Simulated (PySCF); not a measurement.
Ionisation energy of Pa⁸⁶⁺ by level of theory

Pa⁸⁶⁺ [He] 2s2 2p1 (2P) → Pa⁸⁷⁺ [He] 2s2 (1S), as a difference of total energies. Computed with PySCF 2.14 in an uncontracted even-tempered set (18 s from 73 bohr⁻², ratio 2.2; 13 p from 95 bohr⁻², ratio 2.2; 5 d from 350 bohr⁻², ratio 2.4; 5 f from 520 bohr⁻², ratio 2.4; 4 g from 780 bohr⁻², ratio 2.4), with the spin-free X2C one-electron Hamiltonian (Gaussian nucleus). Correlated levels: nothing frozen; virtual orbitals above 40 to 60 times the deepest correlated orbital energy dropped. The calculations carry no spin-orbit coupling.

| method | ionisation energy (eV) |
| --- | --- |
| UHF | 28054.3 |
| LDA | 28039.6 |
| PBE | 28056.9 |
| PBE0 | 28056.5 |
| r2SCAN | 28061.8 |
| PW91 | 28059.5 |
| r2SCAN0 | 28060.2 |
| MP2 (all electrons) | 28054.5 |
| SCS-MP2 (all electrons) | 28054.3 |

A first-order spin-orbit estimate (lowest level to lowest level, LS coupling) adds 2280.6 eV.

For this ion Breit and QED terms and the two-electron picture change, all absent here, outweigh the differences among the correlated methods.

First order in ζ underestimates the shift of j = l − 1/2 levels at high Z.

For comparison: 30800 ± 240 eV (theoretical estimate listed by NIST; NIST Atomic Spectra Database, ionization energies).
